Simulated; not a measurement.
Values are calculated unless marked as measured or tabulated.
Fractional charge and spin in the 6p shell of protactinium: the spin-up occupation runs from 2 to 3 and the spin-down occupation from 2 to 3; the fullest corner is Pa+, [Hg] 5f(up 1, down 1) 7s2 6p(up 3, down 3). Level of theory: scalar-relativistic Kohn-Sham, BLYP, spin-polarised, spherical densities, finite nucleus; Fermi nuclear charge, rms radius of each element as measured or else 0.836 A^(1/3) + 0.57 fm (a radial shooting solver on a logarithmic mesh with Libxc functionals). Energy (eV) minus the two flat planes that join the four corners (they meet along the diagonal where the two added fractions sum to one electron); zero is where a piecewise linear energy would lie.

\begin{tabular}{lrrrrr}
down \ up & 2 & 2.25 & 2.5 & 2.75 & 3 \\ \hline
2 & 0.000 & -1.002 & -1.330 & -0.993 & 0.000 \\
2.25 & -1.002 & -1.285 & -0.904 & 0.130 & -0.930 \\
2.5 & -1.330 & -0.904 & 0.173 & -0.845 & -1.232 \\
2.75 & -0.993 & 0.130 & -0.845 & -1.190 & -0.917 \\
3 & 0.000 & -0.930 & -1.232 & -0.917 & 0.000 \\
\end{tabular}

Corners above the fullest one (they belong to Pa2+ and the next ion): (up 3, down 2) 34.160 eV, (up 2, down 3) 34.160 eV, (up 2, down 2) 79.274 eV. With half an added electron in each spin the energy lies 0.173 eV from the planes, and with half an added electron in spin up alone -1.330 eV. The planes are only a guide here: the flat-plane condition holds for ground states with one frontier orbital, while this shell lies below other occupied shells, so the corners above the fullest one are inner-hole states and not the ground states of those ions.

Time and hardware: 15 timed runs behind this took 0.29 to 0.3 s of wall time each (median 0.29 s), on one thread (processor not recorded).
